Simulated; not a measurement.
Results of a calculation; reference values are marked as such.
All-electron atom: the chromium ion Cr4+ in [Ar] 3d1 4p1 (not the ground configuration). Level of theory: scalar-relativistic Kohn-Sham, AM05, spin-polarised, spherical densities, finite nucleus; open shells are filled with parallel spins first; Fermi nuclear charge, rms radius 3.6452 fm (a radial shooting solver on a logarithmic mesh with Libxc functionals).

X-ray form factor f0, the Fourier transform of the density (f0(0) = 20):

sin(theta)/lambda (1/angstrom),f0 (electrons)
0.05,19.722
0.1,18.963
0.15,17.899
0.2,16.704
0.25,15.491
0.3,14.309
0.4,12.124
0.5,10.283
0.6,8.870
0.8,7.142
1,6.172
1.25,5.197
1.5,4.261
2,2.755

The run behind this needed 0.1 s on one thread (processor not recorded).
